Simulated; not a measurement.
La4+, configuration [Kr] 4d10 5s2 5p5. All-electron calculation, non-relativistic Kohn-Sham, PBE, spin-polarised, spherical densities, point nucleus; open shells are filled with parallel spins first (spin-orbit coupling, left out, can overturn this in heavy ions); relativity is left out, which matters for an element this heavy. Program: a radial shooting solver on a logarithmic mesh with Libxc functionals.

Normalised radial functions P(r) = r R(r), r in bohr:

r	4d up	5p down
0.001535	0.0000	0.0009
0.001773	0.0000	0.0012
0.002031	0.0000	0.0015
0.002327	0.0000	0.0020
0.002688	0.0001	0.0026
0.003079	0.0001	0.0034
0.003528	0.0001	0.0044
0.004042	0.0002	0.0057
0.004668	0.0003	0.0075
0.005348	0.0004	0.0096
0.006127	0.0006	0.0124
0.007075	0.0009	0.0160
0.008106	0.0014	0.0204
0.009287	0.0020	0.0259
0.01073	0.0030	0.0332
0.01229	0.0044	0.0416
0.01408	0.0064	0.0518
0.01626	0.0094	0.0648
0.01863	0.0135	0.0794
0.02134	0.0194	0.0961
0.02465	0.0281	0.1161
0.02824	0.0396	0.1366
0.03235	0.0553	0.1580
0.03736	0.0778	0.1801
0.0428	0.1061	0.1984
0.04904	0.1429	0.2117
0.05664	0.1925	0.2167
0.06489	0.2505	0.2091
0.07434	0.3194	0.1861
0.08517	0.3981	0.1448
0.09836	0.4881	0.0802
0.1127	0.5730	0.0013
0.1291	0.6483	-0.0890
0.1491	0.7037	-0.1858
0.1708	0.7176	-0.2633
0.1957	0.6787	-0.3103
0.226	0.5658	-0.3094
0.259	0.3850	-0.2498
0.2967	0.1358	-0.1328
0.3426	-0.1841	0.0387
0.3925	-0.5087	0.2169
0.4497	-0.8167	0.3728
0.5194	-1.0804	0.4695
0.595	-1.2340	0.4631
0.6817	-1.2760	0.3490
0.7873	-1.2020	0.1243
0.902	-1.0442	-0.1491
1.033	-0.8374	-0.4325
1.193	-0.6071	-0.6879
1.367	-0.4113	-0.8460
1.567	-0.2544	-0.9015
1.795	-0.1422	-0.8546
2.073	-0.0678	-0.7183
2.375	-0.0294	-0.5468
2.721	-0.0110	-0.3742
3.142	-0.0033	-0.2212
3.6	-0.0009	-0.1180
4.124	-0.0002	-0.0544
4.763	0.0000	-0.0200
5.457	0.0000	-0.0064

4d up: eigenvalue -145.11 eV, 1 radial node at r = 0.316 bohr, <r> = 0.762 bohr, 90 % of the charge inside 1.14 bohr. 5p down: eigenvalue -56.110 eV, 3 radial nodes at r = 0.113, 0.332, 0.839 bohr, <r> = 1.73 bohr, 90 % of the charge inside 2.48 bohr.

The run behind this needed 0.18 s of wall time on one thread (processor not recorded).
